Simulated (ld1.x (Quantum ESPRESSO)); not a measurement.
## Scattering properties, PAW potential for chromium

| Item | Value |
| --- | --- |
| Element | chromium |
| Generator | ld1.x (Quantum ESPRESSO) 7.5 |
| Type | PAW |
| Functional | PBE |
| Relativity | fully relativistic |
| Frozen core | [Ar] |
| Valence charge | 6 |
| Reference configuration | 3d5 4s0 4p0 (charge +1) |
| Partial waves | 4s (bound, empty): rcut 1.50, rcutus 2.05 bohr; 4s channel at 1.15 Ry: rcut 1.50, rcutus 2.05 bohr; 4p (bound, empty): rcut 2.25, rcutus 3.05 bohr; 4p channel at 0.4 Ry: rcut 2.25, rcutus 3.05 bohr; 3d (bound): rcut 0.95, rcutus 1.25 bohr; 3d channel at 0.05 Ry: rcut 0.95, rcutus 1.25 bohr |
| Local potential | all-electron potential smoothed inside 1.45 bohr (lloc = -1) |
| Core correction | Bessel-smoothed model core, default radius (core density twice the valence density) |
| Augmentation charge | BESSEL, radius 0.95 bohr |

Open shells are filled in proportion to 2j + 1 (rel_dist='average').

The phase is arctan(r·u′/u) with u = r·R(r), unwrapped; energies in Ry, scanned from -3 to 5 Ry. A pole is an energy at which the radial function vanishes at the test radius. The pseudo phase is shifted by a multiple of π to meet the all-electron one at the reference energy, and phase errors are pseudo minus all-electron; the curves can meet again beyond the range given. Levels narrower than the energy grid can be missing from the lists of poles.

```json
{"channel": "s", "radius (bohr)": "3.29", "reference energy (Ry)": "-0.73", "poles, all-electron": "0.13", "poles, pseudo": "0.12", "unbroken range about the reference energy with phases within 0.05 rad": "the whole range", "phase error 1 Ry above the reference energy (rad)": "-0.003"}
{"channel": "p1/2", "radius (bohr)": "3.29", "reference energy (Ry)": "-0.44", "poles, all-electron": "0.82", "poles, pseudo": "0.82, 2.76", "unbroken range about the reference energy with phases within 0.05 rad": "below 2.1", "phase error 1 Ry above the reference energy (rad)": "-0.000"}
{"channel": "p3/2", "radius (bohr)": "3.29", "reference energy (Ry)": "-0.44", "poles, all-electron": "0.84", "poles, pseudo": "0.84, 2.71", "unbroken range about the reference energy with phases within 0.05 rad": "below 2.1", "phase error 1 Ry above the reference energy (rad)": "-0.000"}
{"channel": "d3/2", "radius (bohr)": "3.29", "reference energy (Ry)": "-0.73", "poles, all-electron": "-0.65, 2.13", "poles, pseudo": "-0.65, 2.13", "unbroken range about the reference energy with phases within 0.05 rad": "the whole range", "phase error 1 Ry above the reference energy (rad)": "+0.000"}
{"channel": "d5/2", "radius (bohr)": "3.29", "reference energy (Ry)": "-0.72", "poles, all-electron": "-0.64, 2.14", "poles, pseudo": "-0.64, 2.14", "unbroken range about the reference energy with phases within 0.05 rad": "below 4.2", "phase error 1 Ry above the reference energy (rad)": "+0.000"}
```

The ghost test of this file was not conclusive.

Phases in the p1/2 channel:

| E (Ry) | all-electron | pseudo |
| --- | --- | --- |
| -3.00 | 1.369 | 1.368 |
| -2.52 | 1.343 | 1.342 |
| -2.04 | 1.304 | 1.304 |
| -1.56 | 1.238 | 1.237 |
| -1.08 | 1.091 | 1.090 |
| -0.60 | 0.524 | 0.524 |
| -0.12 | -1.030 | -1.030 |
| 0.36 | -1.439 | -1.439 |
| 0.84 | -1.575 | -1.575 |
| 1.32 | -1.662 | -1.664 |
| 1.80 | -1.752 | -1.765 |
| 2.28 | -1.901 | -2.090 |
| 2.76 | -2.378 | -4.714 |
| 3.24 | -3.920 | -5.157 |
| 3.72 | -4.416 | -6.780 |
| 4.20 | -4.558 | -7.524 |
| 4.68 | -4.627 | -7.685 |

The calculation behind this took 3.3 s of wall time on one thread (processor not recorded).
